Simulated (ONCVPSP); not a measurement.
**How hard is this neptunium (Np) ONCV potential?**

ONCVPSP 4.0.1 input, shortened (lines: element, Z, core and valence counts, functional; n l f; lmax; l rc ep ncon nbas qcut; lloc lpopt rc5 dvloc0; l nproj debl; icmod fcfact rcfact), PBE, scalar-relativistic:

```
  Np 93.00   15    3        4      upf
    1    0    2.00
    2    0    2.00
    2    1    6.00
    3    0    2.00
    3    1    6.00
    3    2   10.00
    4    0    2.00
    4    1    6.00
    4    2   10.00
    4    3   14.00
    5    0    2.00
    5    1    6.00
    5    2   10.00
    6    0    2.00
    6    1    6.00
    5    3    4.00
    6    2    1.00
    7    0    1.50
    3
    0    3.30    0.00    3    7    2.00
    1    3.50    0.06    4    9    2.30
    2    3.00    0.00    3    6    3.00
    3    1.80    0.00    4    8   10.20
    4    5    1.80    4.00
    0    2    0.70
    1    1    2.40
    2    2    2.20
    3    2    1.50
    0    0.00    0.00
```

In the p channel the program set the typed energies aside and used 0.050 Ha.

Q: For each optimised wave give the share of its norm inside rc, the residual kinetic energy above qcut (Ha) and the cutoffs (Ha) for errors of 10, 1, 0.1 and 0.01 mHa per electron.

A:

```csv
wave,norm inside rc,residual KE,10 mHa,1 mHa,0.1 mHa,0.01 mHa
7s,0.362,5.0e-04,1.2,1.8,5.8,13.0
s projector 2,0.287,1.0e-02,2.0,3.7,10.6,23.5
p projector 1,0.095,1.5e-04,0.4,1.4,5.6,21.5
6d,0.558,1.0e-03,3.3,4.6,12.7,20.2
d projector 2,0.176,2.0e-02,4.9,7.5,16.8,20.4
5f,0.783,2.9e-07,32.2,38.3,43.0,46.8
f projector 2,0.070,4.8e-07,29.6,37.0,42.6,47.0
```

The occupied waves need 38 Ha and 43 Ha for 1 and 0.1 mHa. Note: ghosts flagged at negative energy: s at -25.4 eV, p at -9.0 eV; GHOST(+) flagged for d at 282.7 eV. A true bound ghost makes a file unfit for plane-wave use. Its largest configuration-test error is -316 meV.

The ONCVPSP run behind this took 7.1 s of wall time on one thread (processor not recorded).
